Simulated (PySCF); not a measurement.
```xyz
8

Si     1.0565    -0.1038    -0.7769
C     -0.3562     0.8811    -0.1812
C     -1.4472     0.5137     0.3522
Si    -0.4746    -1.2559     0.6500
H      1.0068    -0.2952    -2.2386
H      2.3872     0.3485    -0.3258
H     -2.4462     0.8282     0.5913
H      0.2736    -0.9164     1.9290
```

Charge 0, multiplicity 1.

Q: Give the Mulliken and meta-Löwdin atomic charges from B3LYP-D3(BJ)/def2-TZVP (PySCF 2.14.0).

A: 
```csv
atom,Mulliken (e),meta-Löwdin (e)
Si1,0.20,0.44
C2,-0.06,-0.26
C3,-0.23,-0.22
Si4,0.03,0.12
H5,-0.02,-0.07
H6,-0.02,-0.07
H7,0.17,0.17
H8,-0.07,-0.11
```
